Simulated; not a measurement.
Valence configurations of the uranium ion U+ (all share [Rn]). Method: scalar-relativistic Kohn-Sham, r2SCAN, spin-unpolarised, spherical densities, finite nucleus; meta-GGA in the generalised Kohn-Sham scheme; Fermi nuclear charge, rms radius 5.8571 fm; computed with a radial shooting solver on a logarithmic mesh with Libxc functionals. Energies are relative to 5f3 7s2; eigenvalues in eV.

valence          E (eV)    e(5f)   e(6d)   e(7p)    e(7s)
5f3 7s2           0.000  -10.437       -       -   -9.947
5f3 6d0.5 7s1.5   0.701   -9.761  -8.142       -   -9.561
5f4 7s1           0.896   -6.313       -       -   -8.478
5f3 6d1 7s1       1.399   -9.111  -7.728       -   -9.100
5f3 7s1.5 7p0.5   2.168  -11.121       -  -6.020  -10.265
5f2 6d1 7s2       2.987  -13.760  -9.715       -  -10.551
5f2 6d2 7s1       3.862  -12.266  -8.781       -   -9.673
5f5               3.950   -3.447       -       -        -
5f3 7s1 7p1       4.261  -11.773       -  -6.385  -10.531
5f2 7s2 7p1       7.235  -16.637       -  -7.036  -11.933

NIST lists [Rn] 5f3 7s2 as the ground configuration; this level of theory agrees among the configurations tried. The energies are those of spherical spin-averaged densities, not of single terms.

Time and hardware: 10 timed runs behind this took 0.25 to 0.35 s of wall time each (median 0.28 s), on one thread of Intel Xeon Platinum 8259CL. The hosts were shared with other jobs.
